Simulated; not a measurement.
Reactions of C5H10O2, SMILES `CC(C)CC(=O)O`.

Isolated molecules relaxed with PBE0-D4/def2-TZVP; ΔE leaves out vibrations. CCSD(T)/CBS adds triple-zeta CCSD(T) − MP2 to the extrapolated MP2 energy (def2 sets, frozen cores). This one scheme is used for every species. DFT in def2-TZVPP. B3LYP here is the variant with VWN-RPA as its local correlation; programs differ in this. def2 core potentials past Kr. For In outer-core shells are correlated without core-valence functions, which leaves a few kJ/mol of doubt a bond. One conformer a species, not always the lowest.

```tsv
reaction	B3LYP-D4 (kJ/mol)	HF/CBS(def2) (kJ/mol)	B2PLYP (kJ/mol)	ωB97X-V (kJ/mol)
`CC(C)CC(=O)O` → `CC(=O)OC(C)C`	15	10	16	18
`CC(C)CC(=O)O` + `PS` → `CSP` + `CCCC(=O)O`	10	11	11	14
`CC(C)CC(=O)O` + `CC(C)=O` → `CC(=O)CC(=O)CC(C)C` + H₂O	51	71	57	55
`CC(C)CC(=O)O` + `[OH][InH][SH]` → `C[CH](C)[In]([OH])[SH]` + `CC(=O)O`	-9	6	-11	1
`CC(C)CC(=O)O` → `CCCC(=O)OC`	40	31	41	43
`CC(C)CC(=O)O` → `CC1CCOCO1`	119	118	122	106
`CC(C)CC(=O)O` + H–F → `CC(C)CF` + `O=CO`	56	45	56	59
`CC(C)CC(=O)O` → `CC(C)(C)C(=O)O`	-2	3	-2	-4
`CC(C)CC(=O)O` + `O=C(O)C(F)(F)F` → `COC(=O)C(F)(F)F` + `CCCC(=O)O`	36	29	37	39
`CC(C)CC(=O)O` → `CC(C)(C)OC=O`	41	49	44	43
```

(1) Give the CCSD(T)/CBS values in the same order. (Estimate.)

Largest T1 diagnostic: 0.016, for `O=CO`.

Results:

(1) The calculation gave: 22, 15, 41, -11, 48, 113, 73, -5, 44, 44 kJ/mol.

Wall times of runs on species here (2 to 24 atoms): PBE0-D4/def2-TZVPP single point (20 runs), 0.15 to 13 s each on 2 to 5 threads, plus one NVIDIA H100 GPU for 10 of the runs; PBE0-D4/def2-TZVP vibrational analysis (10 runs), 0.8 s to 3.3 min each on 2 to 4 threads, plus one NVIDIA H100 GPU for one of the runs. They ran on various AMD EPYC and Arm Neoverse processors (where recorded). Some hosts and some GPUs were shared with other jobs. The program was a development build.
